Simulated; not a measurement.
`[F][InH][GeH3]` + `N#CO` → `N#C[O][InH][F]` + GeH₄ at 500 K and 1 bar (cleavage of the In–Ge bond).

Gas-phase electronic energies from the program, PBE0-D4/def2-TZVP geometries. CCSD(T)/CBS is the MP2 limit (def2-TZVPP, def2-QZVPP) plus CCSD(T) − MP2 in def2-TZVPP, frozen cores. This one scheme is used for every species. Elements past krypton have def2 core potentials. For Ge, In outer-core shells are correlated without core-valence functions, which leaves a few kJ/mol of doubt a bond. Scalar relativity is left out up to krypton. One conformer a species, not always the lowest.

```json
{"species": "`[F][InH][GeH3]`", "CCSD(T)/CBS energy (Eh)": "-2368.14594", "H − E (kJ/mol)": "121.0", "S (J/(mol·K))": "417.2"}
{"species": "`N#CO`", "CCSD(T)/CBS energy (Eh)": "-168.48100", "H − E (kJ/mol)": "78.6", "S (J/(mol·K))": "266.9"}
{"species": "`N#C[O][InH][F]`", "CCSD(T)/CBS energy (Eh)": "-458.13560", "H − E (kJ/mol)": "92.2", "S (J/(mol·K))": "402.6"}
{"species": "GeH₄", "CCSD(T)/CBS energy (Eh)": "-2078.49493", "H − E (kJ/mol)": "99.4", "S (J/(mol·K))": "244.6"}
```

H − E and S are ideal-gas, rigid-rotor, harmonic terms from PBE0-D4/def2-TZVP, for one conformer and one mirror image of each species. 1 Eh = 2625.50 kJ/mol, R = 8.31446 J/(mol·K).

Task: By hand: ΔE, ΔH, ΔS and ΔG.

Result: ΔE = (-458.13560) + (-2078.49493) − (-2368.14594) − (-168.48100) = -0.00359 Eh = -9.4 kJ/mol. Δ(H − E) = 92.2 + 99.4 − 121.0 − 78.6 = -8.0, so ΔH = -17.4 kJ/mol. ΔS = 402.6 + 244.6 − 417.2 − 266.9 = -36.9 J/(mol·K). ΔG = -17.4 − 500 × (-36.9)/1000 = 1.1 kJ/mol.

Task: By hand: the equilibrium constant, and the temperature at which ΔG would vanish if ΔH and ΔS stayed fixed.

Result: log₁₀ K = −ΔG/(RT ln 10) = -0.1. ΔG = 0 at ΔH/ΔS = 472 K.

TΔS isn't small against ΔH here. The sign of ΔG lies within the doubt. A doubt of 5 kJ/mol in ΔE shifts log₁₀ K by 0.5 here. Other conformers and mirror images would add mixing entropy, several J/(mol·K) or more a flexible species. Modes under 60 cm⁻¹, often nearly free rotors, make the harmonic entropy too high. These are equilibria of isolated gas molecules and say nothing of rates. Largest T1 diagnostic: 0.017 (customary marks: 0.02 for closed shells, 0.045 for open ones).

Wall-clock times of runs on species here (4 to 7 atoms): PBE0-D4/def2-TZVPP single point (4 runs), 0.7 to 6.5 s each on 2 threads; CCSD(T)/def2-TZVPP single point (4 runs), 2.8 s to 2.7 min each on 2 threads, plus one NVIDIA H100 GPU for one of the runs; MP2/def2-QZVPP single point, 18 s on 2 threads; CCSD(T)/def2-QZVPP single point (3 runs), 11 to 33 s each on 2 threads, plus one NVIDIA H100 GPU for 2 of the runs; PBE0-D4/def2-TZVP relaxation (4 runs), 2.5 s to 1.7 min each on 2 threads; PBE0-D4/def2-TZVP vibrational analysis (4 runs), 17 s to 3.1 min each on 2 threads. They ran on AMD EPYC 7R13 or Arm Neoverse V1 (where recorded). Some hosts and some GPUs were shared, and the program was a development build.
